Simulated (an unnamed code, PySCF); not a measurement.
System: hydrogen fluoride with 1 CH3OH, CH5FO (charge 0, singlet). SMILES: CO.F
Structure (B3LYP-D3(BJ)/def2-TZVP (unnamed code) minimum search):
```xyz
8

F      0.0272    -1.7417     0.8145
H     -0.2712    -0.9032     0.4831
C      0.5842     1.2305    -0.5789
O     -0.6190     0.5612    -0.1790
H      1.0934     0.6914    -1.3810
H      1.2289     1.2540     0.2963
H      0.3720     2.2536    -0.8952
H     -1.2218     0.5067    -0.9281
```
Charge 0, spin multiplicity 1.

Property: vertical ionisation energy (to the doublet state of charge +1; each state is the SCF solution reached for its spin), in eV. Cores are frozen in the correlated levels unless marked. Open shells are spin-unrestricted. No spin-orbit coupling. Non-relativistic. CBS marks a two-point X^-3 extrapolation of the correlation energy; Hartree-Fock from the larger set. [CCSD(T)-MP2]/basis is that difference in the basis named.

```tsv
level	program	vertical ionisation energy (eV)
SVWN5/def2-TZVPD	unnamed code	[?]
PBE/def2-TZVPD	unnamed code	11.35
r2SCAN/def2-TZVPD	unnamed code	[?]
B3LYP/def2-TZVPD	unnamed code	[?]
PBE0/def2-TZVPD	unnamed code	11.81
BHLYP/def2-TZVPD	unnamed code	11.92
M06-2X/def2-TZVPD	PySCF	[?]
CAM-B3LYP/def2-TZVPD	unnamed code	12.03
wB97M-V/def2-TZVPD	unnamed code	11.98
wB97X-V/def2-TZVPD	unnamed code	11.99
SCS-MP2/aug-cc-pVTZ	unnamed code	12.45
CCSD/aug-cc-pVDZ	unnamed code	11.98
CCSD/aug-cc-pVTZ	unnamed code	12.10
RI-MP2/CBS(aug-cc-pVTZ,aug-cc-pVQZ)+[CCSD(T)-MP2]/aug-cc-pVTZ	unnamed code	12.26
```

Task: Complete the blanks.

Result: 
- SVWN5/def2-TZVPD, vertical ionisation energy (eV): 11.54
- r2SCAN/def2-TZVPD, vertical ionisation energy (eV): 11.52
- B3LYP/def2-TZVPD, vertical ionisation energy (eV): 11.85
- M06-2X/def2-TZVPD, vertical ionisation energy (eV): 12.16
